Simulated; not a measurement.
Gas-phase electronic energies from the program, PBE0-D4/def2-TZVP geometries. CCSD(T)/CBS adds triple-zeta CCSD(T) − MP2 to the extrapolated MP2 energy (def2 sets, frozen cores). This one scheme is used for every species. Functionals use def2-TZVPP. B3LYP here is the variant with VWN-RPA as its local correlation; programs differ in this. One conformer a species, not always the lowest.

`C=[N][AlH2]` + `C[SiH2]N` → `C=[N][AlH][NH2]` + `C[SiH3]`  (redistribution)

`C=[N][AlH2]`:

Cartesian coordinates in Å:
```
C 0.921 0.935 0.719
N 0.156 0.159 0.123
Al -0.920 -0.933 -0.718
H 0.776 1.215 1.774
H 1.795 1.393 0.232
H -0.571 -2.473 -0.666
H -2.157 -0.296 -1.465
```

`C[SiH2]N`:

Z-matrix (Å, degrees):
```
C
Si 1 1.871
H 1 1.093 2 111.2
H 1 1.094 2 110.5 3 119.8
H 1 1.093 2 111.2 3 -120.4
N 2 1.720 1 116.4 3 60.2
H 2 1.489 1 108.4 3 -179.4
H 2 1.489 1 108.4 3 -60.3
H 6 1.007 2 120.7 1 73.7
H 6 1.007 2 120.7 1 -73.5
```

`C=[N][AlH][NH2]`:

Cartesian coordinates in Å:
```
C -0.393 -1.012 1.871
N 0.016 -0.317 0.927
Al 0.626 0.676 -0.381
N -0.144 0.584 -1.967
H -0.005 -2.023 2.078
H -1.174 -0.668 2.570
H 1.849 1.636 -0.124
H -0.927 -0.001 -2.209
H 0.151 1.124 -2.764
```

`C[SiH3]`:

Z-matrix (Å, degrees):
```
C
Si 1 1.871
H 1 1.092 2 110.8
H 1 1.092 2 110.8 3 -120.0
H 1 1.092 2 110.8 3 120.0
H 2 1.488 1 110.7 3 -179.9
H 2 1.488 1 110.7 3 -59.9
H 2 1.488 1 110.7 3 60.1
```

```json
{"level": "revPBE-D4", "ΔE (eV)": "-0.39"}
{"level": "BLYP-D4", "ΔE (eV)": "-0.42"}
{"level": "B3LYP-D4", "ΔE (eV)": "-0.42"}
{"level": "BHLYP-D4", "ΔE (eV)": "-0.42"}
{"level": "PBE0", "ΔE (eV)": "-0.41"}
{"level": "MP2/def2-SVP", "ΔE (eV)": "-0.49"}
{"level": "CCSD/def2-SVP", "ΔE (eV)": "-0.49"}
{"level": "SCS-MP2/def2-QZVPP", "ΔE (eV)": "-0.44"}
```

Question: What does CCSD(T)/CBS give? (Estimate.)

Answer: Computed: -0.43 eV. The listed levels differ from it by 0.04, 0.01, 0.01, 0.01, 0.02, -0.06, -0.06, -0.01 eV.

Largest T1 diagnostic among the species: 0.015.

At CCSD(T), def2-SVP lies −0.05 eV from the extrapolated value and def2-TZVPP −0.01 eV. Leaving LDA and LC-ωPBE aside and taking each functional with its dispersion term where it has one, the values, not all of them listed here, spread over 0.11 eV, from B2PLYP to B97M-V. LDA lies +0.03 eV from PBE without D4.

CCSD(T)/CBS has its own doubt, a few kJ/mol and more with outer-core shells, so smaller differences from it don't rank the levels.

Wall-clock times of runs on species here (7 to 10 atoms): CCSD(T)/def2-SVP single point (4 runs), 0.35 to 2.6 s each on 2 to 4 threads; revPBE-D4/def2-TZVPP single point (4 runs), 0.65 to 2.1 s each on 2 to 4 threads; PBE0-D4/def2-TZVPP single point (4 runs), 0.7 to 2.9 s each on 2 to 4 threads; B3LYP-D4/def2-TZVPP single point (4 runs), 0.9 to 4.3 s each on 2 to 4 threads; MP2/def2-QZVPP single point (3 runs), 8.5 to 18 s each on 2 threads; PBE0-D4/def2-TZVP vibrational analysis (4 runs), 18 s to 2 min each on 2 to 4 threads. They ran on Arm Neoverse V1 or Arm Neoverse V2 (where recorded). Some hosts were shared, so the times are rough. The program was a development build.
